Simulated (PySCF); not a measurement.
Species: Ta(C5H4Me)2(SH)2, C₁₂H₁₆S₂Ta (doublet state).
Geometry (PBE0-D3(BJ)/def2-SVP, Å), atoms numbered from 1 in this order:
```
atom  x, y, z in Å
Ta1    0.1883   -0.2852   -0.1251
C2     0.4905   -0.2495    2.3061
C3     1.8261   -0.3852    2.9507
C4    -0.1550    0.9668    1.9313
C5    -1.4311    0.6589    1.4116
C6    -1.5890   -0.7540    1.4489
C7    -0.4118   -1.3094    1.9993
H8     2.3157   -1.3118    2.6185
H9     1.7210   -0.4103    4.0476
H10    2.4743    0.4566    2.6718
H11    0.2726    1.9634    2.0316
H12   -2.1583    1.3804    1.0436
H13   -2.4610   -1.3127    1.1121
H14   -0.2106   -2.3677    2.1539
C15   -0.7677    0.9519   -1.9580
C16   -0.8943    2.4382   -1.9183
C17    0.3289    0.2232   -2.5148
C18    0.0543   -1.1557   -2.4336
C19   -1.2009   -1.3214   -1.7977
C20   -1.7168   -0.0195   -1.5321
H21   -1.6555    2.7594   -1.1929
H22   -1.1862    2.8321   -2.9055
H23    0.0670    2.8937   -1.6370
H24    1.2401    0.6681   -2.9074
H25    0.7261   -1.9514   -2.7442
H26   -1.6970   -2.2689   -1.5928
H27   -2.6892    0.1999   -1.0955
S28    2.1209    1.2812   -0.1264
H29    3.0188    0.5499   -0.8267
S30    1.9766   -2.0052   -0.1143
H31    1.2418   -3.1265   -0.3112
```

Theory: PBE0-D3(BJ)/def2-SVP geometry optimisation, gas phase, def2 core potentials past Kr in PySCF 2.14.0.

Masses are those of the commonest isotopes; rigid-rotor values at the optimised geometry. The values belong to one conformer.

Question: Give the principal moments of inertia and the rotational constants in MHz.

Answer: Ia = 821.05, Ib = 1125.42, Ic = 1197.83 u·Å²; 505379 MHz·u·Å²/I gives A = 615.5, B = 449.1, C = 421.9 MHz.

Question: What kind of rotor is it?

Answer: An asymmetric top; Ray's κ = -0.720.

Question: Is it planar, by Δ = Ic − Ia − Ib?

Answer: Not planar: Δ = Ic − Ia − Ib = -748.64 u·Å². For a rigid frame Δ = −2 Σ m c², so Σ m c² = 374.32 u·Å² lies off the ab plane: 50.33 from hydrogen and 323.99 from heavier atoms. The atom farthest from that plane is 2.80 Å away.

Question: Give the other two planar moments, Paa and Pbb, and the rms extents of the mass along the axes.

Answer: Paa = Σ m a² = (Ib + Ic − Ia)/2 = 751.10 and Pbb = Σ m b² = (Ia + Ic − Ib)/2 = 446.73 u·Å². With the mass M = 405.02 u, the rms extents √(P/M) along a, b and c are 1.36, 1.05, 0.96 Å.

Question: Where do the levels up to J = 5 lie, in cm⁻¹?

Answer: Above 0(0,0):
J = 1: 1(0,1) 0.0291, 1(1,1) 0.0346, 1(1,0) 0.0355
J = 2: 2(0,2) 0.0871, 2(1,2) 0.0918, 2(1,1) 0.0945, 2(2,1) 0.1112, 2(2,0) 0.1113
J = 3: 3(0,3) 0.1738, 3(1,3) 0.1775, 3(1,2) 0.1830, 3(2,2) 0.1983, 3(2,1) 0.1988, 3(3,1) 0.2284, 3(3,0) 0.2284
J = 4: 4(0,4) 0.2891, 4(1,4) 0.2918, 4(1,3) 0.3008, 4(2,3) 0.3145, 4(2,2) 0.3159, 4(3,2) 0.3448, 4(3,1) 0.3449, 4(4,1) 0.3867, 4(4,0) 0.3867
J = 5: 5(0,5) 0.4326, 5(1,5) 0.4344, 5(1,4) 0.4478, 5(2,4) 0.4595, 5(2,3) 0.4627, 5(3,3) 0.4904, 5(3,2) 0.4906, 5(4,2) 0.5322, 5(4,1) 0.5322, 5(5,1) 0.5860, 5(5,0) 0.5860
The levels of one J sum to (2J + 1)J(J + 1)(A + B + C)/3.

Question: Which types of transition are allowed, and where do some lines up to J = 4 fall?

Answer: The dipole components are |μa| = 2.05 D, |μb| = 3.52 D, |μc| = 2.49 D. The squared components, which scale the intensities, stand as 0.34 : 1.00 : 0.50 (a : b : c). Some lines, for components of 0.1 D or more:

```
type  branch         J(Ka,Kc)   MHz  lower level (cm⁻¹)
   b       Q  4(1,3) ← 4(0,4)   350               0.289
   b       Q  4(2,2) ← 4(1,3)   454               0.301
   c       Q  3(2,2) ← 3(1,2)   461               0.183
   b       Q  2(2,0) ← 2(1,1)   502               0.095
   b       Q  2(2,1) ← 2(1,2)   581               0.092
   b       Q  4(3,1) ← 4(2,2)   868               0.316
   b       R  2(1,2) ← 1(0,1)  1881               0.029
   b       R  2(2,1) ← 1(1,0)  2269               0.036
   c       R  3(1,2) ← 2(0,2)  2875               0.087
   c       R  3(2,1) ← 2(1,1)  3127               0.095
   b       R  3(2,1) ← 2(1,2)  3209               0.092
   b       R  3(3,1) ← 2(2,0)  3512               0.111
   c       R  4(3,2) ← 3(2,2)  4391               0.198
   b       R  4(4,1) ← 3(3,0)  4745               0.228
```

Question: Estimate the classical rotational partition function at 10 K, 50 K and 100 K.

Answer: Point group C1, symmetry number σ = 1; q = (√π/σ)·√((kT/h)³/(ABC)), k/h = 20836.6 MHz/K: 15600 at 10 K, 175000 at 50 K, 494000 at 100 K.

For this open shell read J as N, the rotation without spin; fine and hyperfine splittings come on top. Whether it is a minimum is left open (no frequencies). ⟨S²⟩ = 0.755 (exact for a doublet: 0.75). These are rigid-rotor constants of the computed structure; measured ground-state constants (B0) also hold zero-point vibration. A rigid rotor knows nothing of internal rotation, which can split or shift real lines.

The PBE0-D3(BJ)/def2-SVP geometry optimisation behind this (31 atoms in its input) needed 62 min on one thread of Arm Neoverse V2, with a peak memory of 2.5 GiB. The host was shared, so the time is rough.
